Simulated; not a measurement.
Coulomb parameter of the 5f shell of the einsteinium ion Es+ in the model configuration [Rn] 5f9.5 7s1 7p1.5, as a second difference U = [E(n + 0.5) + E(n - 0.5) - 2 E(n)] / (0.5)^2 with all orbitals relaxed. "Bare": the charge of the atom changes with n. "Screened": the 7p shell takes up the change at fixed total charge, which measures U(5f,5f) + U(7p,7p) - 2 U(5f,7p). All-electron calculation, scalar-relativistic Kohn-Sham, r2SCAN, spin-unpolarised, spherical densities, finite nucleus; meta-GGA in the generalised Kohn-Sham scheme; Fermi nuclear charge, rms radius 5.85 fm (estimated from 0.836 A^(1/3) + 0.57 fm). Program: a radial shooting solver on a logarithmic mesh with Libxc functionals.

case	configuration	E - E(n) (eV)
start	[Rn] 5f9.5 7s1 7p1.5	0.000
bare +0.5	[Rn] 5f10 7s1 7p1.5	-9.737
bare -0.5	[Rn] 5f9 7s1 7p1.5	13.211
screened +0.5	[Rn] 5f10 7s1 7p1	-6.922
screened -0.5	[Rn] 5f9 7s1 7p2	8.548

U(bare) = 13.899 eV, U(screened by 7p) = 6.505 eV, against the Slater integral F0(5f,5f) = 23.029 eV with frozen orbitals.

Timing: 5 timed runs behind this needed 0.17 to 0.19 s of wall time each (median 0.18 s), on one thread (processor not recorded).
